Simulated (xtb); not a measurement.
xtb input (GFN2-xTB):

```bash
xtb mol.xyz --gfn 2 --sp --chrg -1 --uhf 5
```
mol.xyz:
```
2

Mn    -0.00000000    -0.00000000    -0.91190951
Cl     0.00000000     0.00000000     1.34104340
```

Output:

```
           -------------------------------------------------
          |                Calculation Setup                |
           -------------------------------------------------

           -------------------------------------------------
          |                 G F N 2 - x T B                 |
           -------------------------------------------------

        Reference                      10.1021/acs.jctc.8b01176
      * Hamiltonian:
        H0-scaling (s, p, d)           1.850000    2.230000    2.230000
        zeta-weighting                 0.500000
      * Dispersion:
        s8                             2.700000
        a1                             0.520000
        a2                             5.000000
        s9                             5.000000
      * Repulsion:
        kExp                           1.500000    1.000000
        rExp                           1.000000
      * Coulomb:
        alpha                          2.000000
        third order                    shell-resolved
        anisotropic                    true
        a3                             3.000000
        a5                             4.000000
        cn-shift                       1.200000
        cn-exp                         4.000000
        max-rad                        5.000000

          ...................................................
          :                      SETUP                      :
          :.................................................:
          :  # basis functions                  20          :
          :  # atomic orbitals                  18          :
          :  # shells                            6          :
          :  # electrons                        15          :
          :  max. iterations                   250          :
          :  Hamiltonian                  GFN2-xTB          :
          :  restarted?                      false          :
          :  GBSA solvation                  false          :
          :  PC potential                    false          :
          :  electronic temp.          300.0000000     K    :
          :  accuracy                    1.0000000          :
          :  -> integral cutoff          0.2500000E+02      :
          :  -> integral neglect         0.1000000E-07      :
          :  -> SCF convergence          0.1000000E-05 Eh   :
          :  -> wf. convergence          0.1000000E-03 e    :
          :  Broyden damping             0.4000000          :
          :  net charge                         -1          :
          :  unpaired electrons                  5          :
          ...................................................

 iter      E             dE          RMSdq      gap      omega  full diag
   1     -7.2706854 -0.727069E+01  0.233E+01    1.40       0.0  T
   2     -7.3168762 -0.461908E-01  0.101E+01    0.29       1.0  T
   3     -7.3245428 -0.766657E-02  0.688E+00    0.48       1.0  T
   4     -7.3276909 -0.314811E-02  0.287E+00    1.80       1.0  T
   5     -7.3279002 -0.209328E-03  0.145E+00    2.19       1.0  T
   6     -7.3280626 -0.162376E-03  0.503E-01    2.26       1.0  T
   7     -7.3281023 -0.397553E-04  0.357E-01    2.25       1.0  T
   8     -7.3281369 -0.345731E-04  0.708E-02    2.30       1.0  T
   9     -7.3281372 -0.252866E-06  0.319E-02    2.28       2.2  T
  10     -7.3281372 -0.693364E-07  0.284E-03    2.29      24.9  T
  11     -7.3281372 -0.233784E-08  0.123E-03    2.29      57.4  T
  12     -7.3281372 -0.187907E-09  0.999E-05    2.29     707.9  T
  13     -7.3281372 -0.164668E-11  0.113E-05    2.29    6282.1  T

   *** convergence criteria satisfied after 13 iterations ***

         #    Occupation            Energy/Eh            Energy/eV
      -------------------------------------------------------------
         1        2.0000           -0.8264009             -22.4875
       ...           ...                  ...                  ...
         4        2.0000           -0.2082919              -5.6679
         5        1.4984           -0.1025440              -2.7904
         6        1.4984           -0.1025440              -2.7904
         7        1.0015           -0.0964050              -2.6233
         8        1.0015           -0.0964050              -2.6233
         9        1.0000           -0.0913720              -2.4864
        10        1.0000            0.0073326               0.1995 (HOMO)
        11                          0.0913973               2.4870 (LUMO)
        12                          0.0913973               2.4870
        13                          0.2878371               7.8324
        14                          0.2878371               7.8324
        15                          0.2921003               7.9485
       ...                                ...                  ...
        18                          0.8807632              23.9668
      -------------------------------------------------------------
                  HL-Gap            0.0840646 Eh            2.2875 eV
             Fermi-level           -0.0265925 Eh           -0.7236 eV

 SCC (total)                   0 d,  0 h,  0 min,  0.004 sec
 SCC setup                      ...        0 min,  0.000 sec (  2.979%)
 Dispersion                     ...        0 min,  0.000 sec (  1.280%)
 classical contributions        ...        0 min,  0.000 sec (  0.558%)
 integral evaluation            ...        0 min,  0.001 sec ( 17.252%)
 iterations                     ...        0 min,  0.002 sec ( 57.791%)
 molecular gradient             ...        0 min,  0.001 sec ( 16.068%)
 printout                       ...        0 min,  0.000 sec (  3.724%)

         :::::::::::::::::::::::::::::::::::::::::::::::::::::
         ::                     SUMMARY                     ::
         :::::::::::::::::::::::::::::::::::::::::::::::::::::
         :: total energy              -7.327296125869 Eh    ::
         :: gradient norm              0.034003966094 Eh/a0 ::
         :: HOMO-LUMO gap              2.287514672511 eV    ::
         ::.................................................::
         :: SCC energy                -7.328137223631 Eh    ::
         :: -> isotropic ES            0.153595404293 Eh    ::
         :: -> anisotropic ES         -0.016146685769 Eh    ::
         :: -> anisotropic XC         -0.038825634396 Eh    ::
         :: -> dispersion             -0.000851773429 Eh    ::
         :: repulsion energy           0.000841097762 Eh    ::
         :: add. restraining           0.000000000000 Eh    ::
         :: total charge              -1.000000000000 e     ::
         :::::::::::::::::::::::::::::::::::::::::::::::::::::

           -------------------------------------------------
          |                Property Printout                |
           -------------------------------------------------

    * Orbital Energies and Occupations

         #    Occupation            Energy/Eh            Energy/eV
      -------------------------------------------------------------
         1        2.0000           -0.8264009             -22.4875
         2        2.0000           -0.2137494              -5.8164
         3        2.0000           -0.2082919              -5.6679
         4        2.0000           -0.2082919              -5.6679
         5        1.4984           -0.1025440              -2.7904
         6        1.4984           -0.1025440              -2.7904
         7        1.0015           -0.0964050              -2.6233
         8        1.0015           -0.0964050              -2.6233
         9        1.0000           -0.0913720              -2.4864
        10        1.0000            0.0073326               0.1995 (HOMO)
        11                          0.0913973               2.4870 (LUMO)
Note: The following floating-point exceptions are signalling: IEEE_UNDERFLOW_FLAG IEEE_DENORMAL
normal termination of xtb
        12                          0.0913973               2.4870
        13                          0.2878371               7.8324
        14                          0.2878371               7.8324
        15                          0.2921003               7.9485
        16                          0.2949940               8.0272
        17                          0.2949940               8.0272
        18                          0.8807632              23.9668
      -------------------------------------------------------------
                  HL-Gap            0.0840646 Eh            2.2875 eV
             Fermi-level           -0.0265925 Eh           -0.7236 eV

     #   Z          covCN         q      C6AA      α(0)
     1  25 Mn       0.741    -0.329   311.137    48.997
     2  17 Cl       0.741    -0.671   121.885    16.887

 Mol. C6AA /au·bohr⁶  :        768.329298
 Mol. C8AA /au·bohr⁸  :      58315.220183
 Mol. α(0) /au        :         65.883733

Wiberg/Mayer (AO) data.
largest (>0.10) Wiberg bond orders for each atom

 ---------------------------------------------------------------------------
     #   Z sym  total        # sym  WBO       # sym  WBO       # sym  WBO
 ---------------------------------------------------------------------------
     1  25 Mn   0.620 --     2 Cl   0.620
     2  17 Cl   0.620 --     1 Mn   0.620
 ---------------------------------------------------------------------------

Topologies differ in total number of bonds
Writing topology from bond orders to xtbtopo.mol

molecular dipole:
                 x           y           z       tot (Debye)
 q only:        0.000       0.000      -1.132
   full:       -0.000      -0.000       1.281       3.256
molecular quadrupole (traceless):
                xx          xy          yy          xz          yz          zz
 q only:        2.643       0.000       2.643       0.000       0.000      -5.285
  q+dip:        6.397       0.000       6.397       0.000       0.000     -12.795
   full:        6.793      -0.000       6.793       0.000       0.000     -13.587

           -------------------------------------------------
          | TOTAL ENERGY               -7.327296125869 Eh   |
          | GRADIENT NORM               0.034003966094 Eh/α |
          | HOMO-LUMO GAP               2.287514672511 eV   |
           -------------------------------------------------

------------------------------------------------------------------------
------------------------------------------------------------------------
 total:
 SCF:
```
